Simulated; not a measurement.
`N=C(F)[SiH3]` + NH₃ → `N=C(N)F` + SiH₄ at 600 K and 1 bar (substitution at a C–Si bond).

Isolated molecules relaxed with PBE0-D4/def2-TZVP; ΔE leaves out vibrations. CCSD(T)/CBS adds triple-zeta CCSD(T) − MP2 to the extrapolated MP2 energy (def2 sets, frozen cores). This one scheme is used for every species. One conformer a species, not always the lowest.

| species | CCSD(T)/CBS energy (Eh) | H − E (kJ/mol) | S (J/(mol·K)) |
| --- | --- | --- | --- |
| `N=C(F)[SiH3]` | -483.99849 | 174.9 | 376.9 |
| NH₃ | -56.50880 | 112.4 | 219.5 |
| `N=C(N)F` | -249.04648 | 172.6 | 333.5 |
| SiH₄ | -291.46306 | 108.7 | 242.3 |

H − E and S are ideal-gas, rigid-rotor, harmonic terms from PBE0-D4/def2-TZVP, for one conformer and one mirror image of each species. 1 Eh = 2625.50 kJ/mol, R = 8.31446 J/(mol·K).

Q: By hand: ΔE, ΔH, ΔS and ΔG.

A: ΔE = (-249.04648) + (-291.46306) − (-483.99849) − (-56.50880) = -0.00225 Eh = -5.9 kJ/mol. Δ(H − E) = 172.6 + 108.7 − 174.9 − 112.4 = -6.0, so ΔH = -11.9 kJ/mol. ΔS = 333.5 + 242.3 − 376.9 − 219.5 = -20.6 J/(mol·K). ΔG = -11.9 − 600 × (-20.6)/1000 = 0.5 kJ/mol.

Q: By hand: the equilibrium constant, and the temperature at which ΔG would vanish if ΔH and ΔS stayed fixed.

A: log₁₀ K = −ΔG/(RT ln 10) = 0.0. ΔG = 0 at ΔH/ΔS = 578 K.

TΔS isn't small against ΔH here. The sign of ΔG lies within the doubt. A doubt of 5 kJ/mol in ΔE shifts log₁₀ K by 0.4 here. Other conformers and mirror images would add mixing entropy, several J/(mol·K) or more a flexible species. These are equilibria of isolated gas molecules and say nothing of rates. Largest T1 diagnostic: 0.014 (customary marks: 0.02 for closed shells, 0.045 for open ones).

Wall-clock times of runs on species here (4 to 8 atoms): PBE0-D4/def2-TZVP relaxation (4 runs), 2 to 21 s each; PBE0-D4/def2-TZVP vibrational analysis (4 runs), 7.5 to 77 s each. They ran on 2 threads of various AMD EPYC and Arm Neoverse processors (where recorded). Some hosts were shared, so the times are rough. The program was a development build.
